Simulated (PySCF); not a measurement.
Mean polarisability (bohr³) of eight silicon and germanium compounds: PBE beside HF, computed with PySCF for isolated molecules in the bases named; differences from unrounded values. The eight are the first of their class met in an unordered collection, after screening for sound electronic states; none was chosen by its value. Each molecule has one DFT geometry for both levels.

```json
[
 {"molecule": "C₂H₅FO₂Si, SMILES F[Si@H](CC=O)O", "basis": "def2-TZVP", "HF": "47.0", "PBE": "54.7", "difference": "7.7"},
 {"molecule": "C₂H₇NSi, SMILES C1NC[SiH2]1", "basis": "def2-TZVP", "HF": "53.6", "PBE": "59.4", "difference": "5.8"},
 {"molecule": "CH₈FNSi₂, SMILES [SiH3][C@H]([SiH2]F)N", "basis": "def2-TZVP", "HF": "66.8", "PBE": "76.2", "difference": "9.4"},
 {"molecule": "CH9NO2Si2, SMILES O[SiH](O)CN[SiH3]", "basis": "def2-TZVP", "HF": "70.2", "PBE": "81.7", "difference": "11.5"},
 {"molecule": "Si(OH)3(SeH) (H4O3SeSi), SMILES O[Si](O)(O)[SeH]", "basis": "def2-TZVP", "HF": "53.3", "PBE": "61.1", "difference": "7.8"},
 {"molecule": "Si(F)(Cl)(Br)(NH2) (BrClFH₂NSi), SMILES [Si](F)(Br)(Cl)N", "basis": "def2-TZVP", "HF": "54.2", "PBE": "61.2", "difference": "7.0"},
 {"molecule": "CH5F2NOSi, SMILES C([Si@@](F)(N)O)F", "basis": "def2-TZVP", "HF": "40.9", "PBE": "47.9", "difference": "7.0"},
 {"molecule": "C4H10OSi, SMILES CCC(=O)[SiH2]C", "basis": "def2-TZVP", "HF": "72.7", "PBE": "82.6", "difference": "9.9"}
]
```

PBE lies below HF in 0 and above it in 8 of the eight; the mean signed difference is 8.3 and the largest 11.5 bohr³.
